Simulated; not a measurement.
Results of a calculation; reference values are marked as such.
The plutonium ion Pu83+, 11 electrons, occupied as [Ne] 3s1. Code: a radial shooting solver on a logarithmic mesh with Libxc functionals. Model: non-relativistic Kohn-Sham, r2SCAN, spin-unpolarised, spherical densities, point nucleus; meta-GGA in the generalised Kohn-Sham scheme; relativity is left out, which matters for an element this heavy.

Local quantities along the radius. ELF = 1/(1 + alpha^2) is the electron localisation function; alpha = (tau - tau_W)/tau_unif compares the Pauli kinetic energy density with that of the uniform gas.

r (bohr),ELF,alpha
0.0006627,1.000,0.01869
0.0007413,1.000,0.01906
0.0008225,1.000,0.01946
0.00092,1.000,0.01994
0.001021,1.000,0.02046
0.001142,1.000,0.02109
0.001267,1.000,0.02177
0.001417,0.999,0.02262
0.001572,0.999,0.02353
0.001759,0.999,0.02467
0.001952,0.999,0.02591
0.002183,0.999,0.02748
0.002422,0.999,0.02921
0.002709,0.999,0.03143
0.003006,0.999,0.03392
0.003362,0.999,0.03716
0.003731,0.998,0.04084
0.004173,0.998,0.04575
0.00463,0.997,0.05146
0.005179,0.997,0.05926
0.005793,0.995,0.06937
0.006428,0.993,0.08162
0.00719,0.990,0.09914
0.007978,0.986,0.1210
0.008923,0.977,0.1534
0.009901,0.963,0.1952
0.01107,0.937,0.2587
0.01229,0.895,0.3423
0.01374,0.819,0.4696
0.01525,0.714,0.6326
0.01706,0.574,0.8618
0.01893,0.448,1.111
0.02117,0.350,1.364
0.02349,0.306,1.505
0.02628,0.312,1.485
0.02916,0.366,1.317
0.03261,0.470,1.061
0.03618,0.590,0.8335
0.04047,0.708,0.6427
0.04491,0.787,0.5205
0.05023,0.839,0.4382
0.05618,0.864,0.3969
0.06234,0.867,0.3922
0.06973,0.842,0.4328
0.07737,0.772,0.5433
0.08654,0.592,0.8296
0.09603,0.331,1.421
0.1074,0.132,2.564
0.1192,0.072,3.596
0.1333,0.079,3.411
0.1479,0.165,2.254
0.1654,0.428,1.156
0.1836,0.743,0.5878
0.2053,0.921,0.2925
0.2278,0.975,0.1609
0.2548,0.992,0.09004
0.2828,0.997,0.05588
0.3163,0.999,0.03579
0.3509,0.999,0.02530
0.3925,1.000,0.01864
0.4356,1.000,0.01477
0.4872,1.000,0.01209

On this mesh the ELF has minima near r = 0.023, 0.12 bohr, which separate the shells, and maxima near 0.062 (0.87).

The run behind this needed 0.07 s on one thread (processor not recorded).
